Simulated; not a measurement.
Species: CH4Al, SMILES `[CH3][AlH-]` (charge -1, multiplicity 3).

Q: Give a relaxed geometry from PBE0-D3(BJ)/def2-TZVPD.

A: This is not unique; one that fits is the end point of this relaxation (other conformers can exist; outside a Z-matrix the atoms follow the SMILES, hydrogens last).
Z-matrix (Å, degrees):
```
C
H 1 1.0955
H 1 1.0967 2 107.36
H 1 1.0967 2 107.35 3 -115.90
Al 1 2.0284 2 110.70 4 -122.04
H 5 1.6322 1 117.38 2 179.97
```
